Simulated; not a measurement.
C4H2Zn⁺, that is Zn(CCH)2 with one electron fewer. The state is a doublet with charge 1. Geometry r2SCAN-D4/def2-SVP, that of the neutral singlet; atoms count from 1.

```xyz
7

Zn    0.003   -0.006    0.000
C    -1.611   -0.881    0.293
C    -2.676   -1.454    0.486
H    -3.612   -1.958    0.656
C     1.616    0.873   -0.293
C     2.674    1.456   -0.487
H     3.605    1.970   -0.655
```

(1) Estimate the Mulliken populations from the PBE0/def2-TZVP orbitals of the program.

(2) Where does the spin sit?

(3) And the Mayer bond orders between bonded heavy atoms (over 0.3)?

Results:

(1) 
```tsv
atom	charge (e)	spin (α − β)	d electrons
Zn1	0.54	-0.03	9.97
C2	-0.28	0.21	–
C3	0.26	0.31	–
H4	0.25	-0.01	–
C5	-0.28	0.21	–
C6	0.26	0.31	–
H7	0.25	-0.01	–
```
Mulliken values and Mayer orders depend strongly on the basis.

(2) Summed by element: Zn -0.03, C 1.04, H -0.02, of 1 unpaired in all. Largest on single atoms: C6 0.31, C3 0.31, C5 0.21.

(3) Zn1–C2 1.11 (1.86 Å); Zn1–C5 1.11 (1.86 Å); C2–C3 1.68 (1.22 Å); C5–C6 1.68 (1.22 Å).
